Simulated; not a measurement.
The numbers below are computed, except where a source is named.
Species: Mn. Configuration: [Ar] 3d4.5 4s2 4p0.5 (fractional occupations, a model configuration).

Code: a radial shooting solver on a logarithmic mesh with Libxc functionals. Model: scalar-relativistic Kohn-Sham, r2SCAN, spin-polarised, spherical densities, finite nucleus; open shells are filled with parallel spins first; meta-GGA in the generalised Kohn-Sham scheme; Fermi nuclear charge, rms radius 3.7057 fm.

Energy parts (eV):
part                      energy
total                 -31526.785
kinetic                31876.158
electron-nucleus      -75184.166
Hartree                13202.548
exchange-correlation   -1421.324

Orbitals (lengths in bohr, moments of r in powers of bohr; <r^-3> diverges for s and p1/2; r(max) is where P^2 peaks):
| orbital | occ. | eigenvalue (eV) | <r> | r(max) | <r^-3> |
|---|---|---|---|---|---|
| 1s up | 1 | -6455.561 | 0.06091 | 0.03988 | - |
| 1s down | 1 | -6455.574 | 0.06091 | 0.03988 | - |
| 2s up | 1 | -756.8833 | 0.2791 | 0.2323 | - |
| 2s down | 1 | -754.2943 | 0.2784 | 0.2321 | - |
| 2p up | 3 | -640.0392 | 0.2473 | 0.1886 | 417.8 |
| 2p down | 3 | -638.0547 | 0.2465 | 0.1883 | 419.8 |
| 3s up | 1 | -94.6236 | 0.8473 | 0.7343 | - |
| 3s down | 1 | -88.2872 | 0.8514 | 0.7358 | - |
| 3p up | 3 | -61.9471 | 0.8972 | 0.7504 | 51.74 |
| 3p down | 3 | -55.6445 | 0.9043 | 0.7531 | 50.58 |
| 3d up | 4.5 | -11.7741 | 1.127 | 0.7534 | 4.355 |
| 3d down | 0 | -5.9317 | 1.260 | 0.7690 | 3.930 |
| 4s up | 1 | -6.9132 | 2.892 | 2.387 | - |
| 4s down | 1 | -5.4499 | 3.152 | 2.588 | - |
| 4p up | 0.5 | -2.2926 | 3.882 | 3.050 | 2.381 |
| 4p down | 0 | -1.4580 | 4.062 | 3.397 | 1.759 |

The highest occupied level is 4p up at -2.293 eV. The configuration is held as typed, so some empty levels lie below it. The spin density at the nucleus is 0.614 e/bohr^3 (1s 0.041, 2s -2.647, 3s 1.481, 4s 1.740). Spin moment in Bohr magnetons: 5. The density falls to 0.001 e/bohr^3 at r = 4.71 bohr. Summed over all electrons, <r^2> = 45.53 bohr^2, which gives a Langevin (diamagnetic) susceptibility term of -36.1 x 10^-6 cm^3/mol.

Timing: the calculation behind this took 0.24 s of wall time on one thread (processor not recorded).
